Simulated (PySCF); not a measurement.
How methods differ on the ionisation energy of Po⁴⁸⁺

Po⁴⁸⁺ [Kr] (1S) → Po⁴⁹⁺ [Ar] 3d10 4s2 4p5 (2P), as a difference of total energies. Calculation: PySCF 2.14, in an uncontracted even-tempered set (18 s from 6.1 bohr⁻², ratio 2.5; 14 p from 8 bohr⁻², ratio 2.5; 8 d from 14 bohr⁻², ratio 2.5; 4 f from 42 bohr⁻², ratio 2.7; 4 g from 62 bohr⁻², ratio 2.7); the spin-free X2C one-electron Hamiltonian (Gaussian nucleus). Correlated levels: outer shells: [Ne] frozen; virtual orbitals above 40 to 60 times the deepest correlated orbital energy dropped. The calculations carry no spin-orbit coupling.

```tsv
method	ionisation energy (eV)
UHF	2794.8
MP2 (outer shells)	2796.5
SCS-MP2 (outer shells)	2796.3
CCSD (outer shells)	2796.4
CCSD(T) (outer shells)	2796.4
```

Breit and QED terms and the two-electron picture change are absent.

The reference lies between the lowest fine-structure levels, while these numbers refer to the centres of the terms.

For comparison: 2740 ± 4 eV (theoretical estimate listed by NIST; NIST Atomic Spectra Database, ionization energies).
